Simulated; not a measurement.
Values are calculated unless marked as measured or tabulated.
Problem. Isoelectronic series with 2 electrons, each ion in its NIST ground configuration. Code: a radial shooting solver on a logarithmic mesh with Libxc functionals. Model: Dirac Kohn-Sham, LDA (Slater exchange, Perdew-Wang correlation), spin-unpolarised, spherical densities, finite nucleus; Fermi nuclear charge, rms radius of each element as measured or else 0.836 A^(1/3) + 0.57 fm. Total energies (hartree) and orbital eigenvalues (Ry):

ion     configuration  E (hartree)      1s1/2
Po82+            [He]   -7807.3598  -7701.738
Fm98+            [He]  -11754.0997  -11615.83
Hs106+           [He]  -14256.1767  -14096.99

Estimate the row of U90+ ([He]).

Solution. E (hartree) -9628.0278; 1s1/2 -9507.273.

Timing: 4 timed runs behind this took 0.01 s of wall time each, on one thread (processor not recorded).
